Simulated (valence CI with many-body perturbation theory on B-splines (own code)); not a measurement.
Results of a calculation; reference values are marked as such.
Rf39+ in three bases

Method: relativistic CI+MBPT: five valence electrons over a frozen Dirac-Fock core [Kr] 4d10 4f14, a basis of 9 s, 9 p, 8 d, 6 f, 3 g, 1 h functions for each j, with the one-electron correlation potential Σ1, the two-electron term Σ2, the three-electron term Σ3, Breit, model QED; selected CI, second order for the rest, scaled by the run's own slope (own B-spline code, finite nucleus).

The last digits are not significant, and no measured levels were compared; by estimate large intervals hold to a few tenths of a per cent, small ones and those within an open d or f shell to about a per cent. The list stops below the first excitations out of the core. The start configuration was taken from a lighter ion of the sequence.

The reference run has the lowest level (5s^2 5p1/2^2 5p3/2) J=3/2 and an ionisation energy of 1458.06 eV. Its largest variational space holds 19999 state functions.

Levels are named by their leading jj configuration (3d3/2^4 stands for four electrons in 3d with j = 3/2), which in mixed levels can hold well under half, so a name can repeat and another be missing.

Changed runs:
A. basis 6 s, 6 p, 5 d, 3 f, 1 g
B. basis 5 s, 5 p, 4 d, 2 f

Excitation energies of the reference run in cm⁻¹, and shifts in cm⁻¹:

```json
{"Level": "(5s^2 5p1/2^2 5d3/2) J=3/2", "Reference": "1153620", "A": "+76", "B": "+572"}
{"Level": "(5s^2 5p1/2 5p3/2^2) J=3/2", "Reference": "1256600", "A": "-223", "B": "-533"}
{"Level": "(5s^2 5p1/2 5p3/2^2) J=5/2", "Reference": "1288830", "A": "-94", "B": "-55"}
{"Level": "(5s^2 5p1/2 5p3/2^2) J=1/2", "Reference": "1331970", "A": "-7.9", "B": "+228"}
{"Level": "(5s^2 5p1/2^2 5d5/2) J=5/2", "Reference": "1423120", "A": "+111", "B": "+791"}
{"Level": "(5s 5p1/2^2 5p3/2^2) J=5/2", "Reference": "2014260", "A": "-230", "B": "-360"}
{"Level": "(5s 5p1/2^2 5p3/2^2) J=1/2", "Reference": "2107240", "A": "-51", "B": "+210"}
{"Level": "(5s 5p1/2^2 5p3/2^2) J=3/2", "Reference": "2114770", "A": "-66", "B": "+105"}
{"Level": "Ionisation energy (eV)", "Reference": "1458.06", "A": "-0.06", "B": "-0.17"}
```

Run times: 3 timed runs behind this took 76 s to 1.9 min of wall time each, on one thread of Arm Neoverse V1. The hosts were shared with other jobs, which can slow a run.
